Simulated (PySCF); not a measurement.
[Ti(NH2)(OCH3)3], neutral singlet in the gas phase. 

Cartesian coordinates (Å):
```xyz
19

Ti    -0.6008     0.4672    -0.0030
N     -1.8016     1.1751    -1.2919
H     -1.9014     2.1671    -1.5252
H     -2.5264     0.6367    -1.7748
O     -0.2148     1.7345     1.2116
C      0.8350     2.4461     1.8095
H      1.8040     2.2084     1.3253
H      0.9094     2.1963     2.8863
H      0.6568     3.5363     1.7225
O      0.9539     0.0935    -0.8442
C      1.5285     0.1244    -2.1228
H      1.8055    -0.8983    -2.4491
H      2.4499     0.7409    -2.1170
H      0.8230     0.5517    -2.8644
O     -1.3069    -1.0390     0.6688
C     -1.5359    -2.0062     1.6506
H     -1.4423    -1.5778     2.6690
H     -0.8134    -2.8418     1.5557
H     -2.5576    -2.4224     1.5447
```
Charge 0, multiplicity 1.

All levels are single points at this geometry (TPSS-D3(BJ)/def2-SVP); Pople sets use spherical d functions. Orbital energies aren't observables, and empty levels follow the basis.

B3LYP/3-21G in PySCF gives dipole (D) = 0.59.

Q: Estimate the dipole (D) from each of these levels: B3LYP-D3(BJ)/def2-TZVP in PySCF; TPSSh-D3(BJ)/def2-TZVP in PySCF; BP86/6-31G* (LANL2DZ on Ti) in PySCF; HF/3-21G in PySCF; HF/STO-3G in PySCF.

A: 
| level | dipole (D) |
|---|---|
| B3LYP-D3(BJ)/def2-TZVP in PySCF | 0.42 |
| TPSSh-D3(BJ)/def2-TZVP in PySCF | 0.40 |
| BP86/6-31G* (LANL2DZ on Ti) in PySCF | 0.52 |
| HF/3-21G in PySCF | 0.58 |
| HF/STO-3G in PySCF | 0.19 |
